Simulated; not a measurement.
Reaction (substitution at a C–B bond): `NBCN` + `BNC` → `BN(C)CN` + `BN`

Computed with an electronic-structure code on PBE0-D4/def2-TZVP structures; ΔE is electronic, products minus reactants. CCSD(T)/CBS adds triple-zeta CCSD(T) − MP2 to the extrapolated MP2 energy (def2 sets, frozen cores). This one scheme is used for every species. Each species was taken in one conformer, which may not be the lowest.

```tsv
level	ΔE (kJ/mol)
CCSD(T)/def2-TZVPP	27.8
HF/CBS(def2)	39.9
```

Problem. What does CCSD(T)/CBS give? (Estimate.)

Solution. Computed: +31.5 kJ/mol. The listed levels differ from it by -3.7, 8.4 kJ/mol.

Largest T1 diagnostic among the species: 0.012.

In def2-TZVPP, CCSD(T) changes the Hartree–Fock value by −11.4 kJ/mol (the triples alone add −3.2 kJ/mol) and MP2 changes it by −11.9 kJ/mol. The D4 term adds −5.8 kJ/mol with B3LYP and −3.2 kJ/mol with PBE0; it sums over pairs of atoms, weighted by their polarisabilities, and B3LYP, whose exchange is more repulsive, gets the larger term.

B3LYP here is the variant with VWN-RPA as its local correlation; programs differ in this.

CCSD(T)/CBS has its own doubt, a few kJ/mol and more with outer-core shells, so smaller differences from it don't rank the levels.

Wall-clock times of runs on species here (6 to 14 atoms): PBE0-D4/def2-TZVPP single point (4 runs), 0.65 to 3.4 s each; CCSD(T)/def2-TZVPP single point (4 runs), 2.1 to 80 s each. They ran on 2 to 4 threads of various AMD EPYC, Arm Neoverse and Intel Xeon processors (where recorded). Some hosts were shared with other jobs. The program was a development build.
